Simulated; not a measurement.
All-electron atom: the erbium ion Er3+ in [Kr] 4d10 4f11 5s1 5p6 6s1 (not the ground configuration). Method: scalar-relativistic Kohn-Sham, revPBE, spin-polarised, spherical densities, finite nucleus; open shells are filled with parallel spins first (spin-orbit coupling, left out, can overturn this in heavy ions); Fermi nuclear charge, rms radius 5.2516 fm; computed with a radial shooting solver on a logarithmic mesh with Libxc functionals.

Normalised radial functions P(r) = r R(r), r in bohr:

r,5p up,5p down
0.00135,0.0021,0.0020
0.002113,0.0044,0.0043
0.003308,0.0094,0.0092
0.005136,0.0194,0.0191
0.008039,0.0398,0.0392
0.01258,0.0778,0.0766
0.01969,0.1387,0.1367
0.03082,0.2108,0.2077
0.04824,0.2333,0.2298
0.07551,0.0938,0.0924
0.1182,-0.2138,-0.2106
0.185,-0.3139,-0.3091
0.2895,0.1699,0.1676
0.4532,0.4964,0.4894
0.7093,-0.2120,-0.2077
1.11,-0.9560,-0.9461
1.738,-0.7301,-0.7377
2.72,-0.2006,-0.2073
4.257,-0.0155,-0.0166
6.662,-0.0002,-0.0002

5p up: eigenvalue -61.917 eV, 3 radial nodes at r = 0.0878, 0.257, 0.644 bohr, <r> = 1.40 bohr, 90 % of the charge inside 2.03 bohr. 5p down: eigenvalue -59.763 eV, 3 radial nodes at r = 0.0878, 0.257, 0.645 bohr, <r> = 1.41 bohr, 90 % of the charge inside 2.05 bohr.

Time and hardware: the run behind this took 0.26 s (wall time) on one thread of Arm Neoverse V2. The host was shared, so the time is rough.
